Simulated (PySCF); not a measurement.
C6H6, SMILES C#CCC=C=C. Atoms are numbered in the order given.

```xyz
12

C     -2.5342     1.3824     0.5543
C     -1.7794     0.5411     0.1258
C     -0.8516    -0.4843    -0.3762
C      0.4180    -0.5694     0.4497
C      1.6224    -0.4345    -0.0498
C      2.8228    -0.2974    -0.5570
H     -3.2067     2.1327     0.9314
H     -1.3664    -1.4608    -0.3624
H     -0.5998    -0.2715    -1.4269
H      0.3032    -0.7508     1.5255
H      3.3794    -1.1618    -0.9357
H      3.3029     0.6858    -0.6122
```
Charge 0, spin multiplicity 1.

The structure is a stationary point at ωB97X-D3(BJ)/def2-SVP. Other conformers were not sampled.

All values below come from PBE/def2-TZVP (PySCF).

ESP charges are fitted to the potential on shells at 1.4 to 2.0 van der Waals radii. Atomic charges (e):

```json
[
 {"atom": "C1", "meta-Löwdin": "-0.23", "ESP fit": "-0.56", "Löwdin": "-0.11", "IAO": "-0.25"},
 {"atom": "C2", "meta-Löwdin": "-0.03", "ESP fit": "0.13", "Löwdin": "-0.11", "IAO": "-0.02"},
 {"atom": "C3", "meta-Löwdin": "-0.20", "ESP fit": "-0.07", "Löwdin": "-0.23", "IAO": "-0.27"},
 {"atom": "C4", "meta-Löwdin": "-0.16", "ESP fit": "-0.21", "Löwdin": "-0.16", "IAO": "-0.19"},
 {"atom": "C5", "meta-Löwdin": "0.02", "ESP fit": "0.11", "Löwdin": "-0.09", "IAO": "0.03"},
 {"atom": "C6", "meta-Löwdin": "-0.31", "ESP fit": "-0.56", "Löwdin": "-0.21", "IAO": "-0.37"},
 {"atom": "H7", "meta-Löwdin": "0.17", "ESP fit": "0.33", "Löwdin": "0.13", "IAO": "0.20"},
 {"atom": "H8", "meta-Löwdin": "0.15", "ESP fit": "0.10", "Löwdin": "0.17", "IAO": "0.18"},
 {"atom": "H9", "meta-Löwdin": "0.15", "ESP fit": "0.12", "Löwdin": "0.17", "IAO": "0.18"},
 {"atom": "H10", "meta-Löwdin": "0.14", "ESP fit": "0.16", "Löwdin": "0.16", "IAO": "0.17"},
 {"atom": "H11", "meta-Löwdin": "0.14", "ESP fit": "0.22", "Löwdin": "0.14", "IAO": "0.17"},
 {"atom": "H12", "meta-Löwdin": "0.15", "ESP fit": "0.23", "Löwdin": "0.14", "IAO": "0.17"}
]
```

Computed Mayer and Wiberg (Löwdin basis) orders of the bonds:
```csv
bond,Mayer,Wiberg
C1–C2,2.69,2.97
C2–C3,1.15,1.28
C3–C4,0.95,1.18
C4–C5,1.96,2.03
C5–C6,1.96,2.18
C1–H7,1.01,0.92
C3–H8,0.93,0.81
C3–H9,0.93,0.81
C4–H10,0.93,0.80
C6–H11,0.93,0.87
C6–H12,0.92,0.87
```
